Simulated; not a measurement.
Species: Th8+. Configuration: [Hg] 6p2.

All-electron calculation, Dirac Kohn-Sham, PBE, spin-unpolarised, spherical densities, finite nucleus; open shells fill j = l - 1/2 first; Fermi nuclear charge, rms radius 5.7848 fm. Program: a radial shooting solver on a logarithmic mesh with Libxc functionals.

Energy parts (Ry):
part                        energy
total                  -53016.8604
kinetic                 64117.7434
electron-nucleus      -135495.0858
Hartree                 19272.9289
exchange-correlation     -912.4469

Orbitals (lengths in bohr, moments of r in powers of bohr):
| orbital | occ. | eigenvalue (Ry) | <1/r> | <r> |
|---|---|---|---|---|
| 1s1/2 | 2 | -8067.192 | 117.8 | 0.01411 |
| 2s1/2 | 2 | -1500.116 | 29.66 | 0.05847 |
| 2p1/2 | 2 | -1447.060 | 29.63 | 0.04746 |
| 2p3/2 | 4 | -1194.764 | 22.22 | 0.05741 |
| 3s1/2 | 2 | -381.0971 | 10.82 | 0.1521 |
| 3p1/2 | 2 | -356.6939 | 10.73 | 0.1430 |
| 3p3/2 | 4 | -298.9093 | 8.776 | 0.1610 |
| 3d3/2 | 4 | -259.4538 | 8.679 | 0.1390 |
| 3d5/2 | 6 | -247.5927 | 8.275 | 0.1443 |
| 4s1/2 | 2 | -100.9492 | 4.632 | 0.3316 |
| 4p1/2 | 2 | -89.97280 | 4.525 | 0.3302 |
| 4p3/2 | 4 | -75.07502 | 3.852 | 0.3662 |
| 4d3/2 | 4 | -57.36724 | 3.669 | 0.3641 |
| 4d5/2 | 6 | -54.60984 | 3.527 | 0.3751 |
| 4f5/2 | 6 | -31.38616 | 3.250 | 0.3673 |
| 4f7/2 | 8 | -30.68262 | 3.197 | 0.3728 |
| 5s1/2 | 2 | -27.49815 | 2.039 | 0.6971 |
| 5p1/2 | 2 | -23.30187 | 1.929 | 0.7268 |
| 5p3/2 | 4 | -19.86514 | 1.685 | 0.8042 |
| 5d3/2 | 4 | -13.66836 | 1.469 | 0.9025 |
| 5d5/2 | 6 | -13.15305 | 1.419 | 0.9286 |
| 6s1/2 | 2 | -9.63225 | 0.9256 | 1.446 |
| 6p1/2 | 2 | -8.26868 | 0.8507 | 1.561 |
| 6p3/2 | 0 | -7.49273 | 0.7668 | 1.704 |
| 5f5/2 | 0 | -6.65943 | 1.007 | 1.272 |
| 5f7/2 | 0 | -6.58982 | 0.9923 | 1.288 |
| 7s1/2 | 0 | -4.85979 | 0.5076 | 2.620 |

The highest occupied level is 6p1/2 at -112.50 eV. The electron density at the nucleus is 5.217e+06 e/bohr^3.

The run behind this needed 0.3 s (wall time) on one thread (processor not recorded).
